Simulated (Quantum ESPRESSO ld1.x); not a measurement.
All-electron atom: Bk2+ in [Rn] 5f9 (the NIST ground configuration). Method: Dirac Kohn-Sham, revPBE, spin-unpolarised, spherical densities, point nucleus; open shells are shared between the two j in proportion to 2j + 1; computed with ld1.x of Quantum ESPRESSO 7.5.

Normalised radial functions P(r) = r R(r) (large component), r in bohr:

```
   r/bohr * 5p3/2 (the largest magnitude, 1.42, reaches the edge; | marks zero)
0.0005975                             *
0.0009352                             *
 0.001452                             *
 0.002255                             *
 0.003529                             |*
  0.00548                             |*
 0.008508                             |  *
  0.01321                             |    *
  0.02068                             |      *
  0.03211                             |       *
  0.04985                             |  *
  0.07803                      *      |
   0.1212                   *         |
   0.1881                             |     *
   0.2921                             |              *
   0.4572                *            |
   0.7098  *                          |
    1.102                  *          |
    1.725                            *|
    2.679                             *
    4.159                             *
```

5p3/2: eigenvalue -246.58 eV, 3 radial nodes at r = 0.0585, 0.165, 0.386 bohr, <r> = 0.702 bohr, 90 % of the charge inside 0.998 bohr.

Time and hardware: the calculation behind this took 1.9 s (wall time) on one thread (processor not recorded).
